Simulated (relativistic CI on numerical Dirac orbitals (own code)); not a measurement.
# Db⁴⁺ (6d) in a crystal field

Calculated by Dirac-Coulomb-Breit CI, orbitals from a KLI potential per configuration, model QED, valence Slater integrals scaled by 0.85, one configuration in a parametric crystal field (own radial code).

Field parameters in Wybourne normalisation: D4h B²₀ = −7Ds, B⁴₀ = 21(Dq − Dt), B⁴₄ = 21√(5/14) Dq. The field is a parameter set, without covalency.

S and J are read from ⟨S²⟩ = S(S + 1) and ⟨J²⟩ = J(J + 1) of each level; they are not fictitious spins.

D4h, 10Dq = 35450, Ds = -1500, Dt = -560 cm⁻¹, the lowest 5 levels:

```
E (cm⁻¹)  Degeneracy  Irrep     S     J
     0.0           2     Γ7  0.50  1.82
    1339           2     Γ6  0.50  1.83
    8071           2     Γ7  0.50  2.49
   38684           2     Γ7  0.50  2.27
   47357           2     Γ6  0.50  2.25
```

Principal g values of the ground doublet: 0.39, 0.45, 0.45.

D4h, 10Dq = 35450, Ds = -1090, Dt = -560 cm⁻¹, the lowest 5 levels:

```tsv
E (cm⁻¹)	Degeneracy	Irrep	S	J
0.0	2	Γ7	0.50	1.81
433	2	Γ6	0.50	1.83
7509	2	Γ7	0.50	2.50
39005	2	Γ7	0.50	2.27
46052	2	Γ6	0.50	2.25
```

Principal g values of the ground doublet: 0.26, 0.26, 0.72.

The free-ion ground term has S = 1/2. Every field shown keeps that spin.

Levels of this model without a field, named by their leading LS term: 2D_3/2 0, 2D_5/2 10973 cm⁻¹.
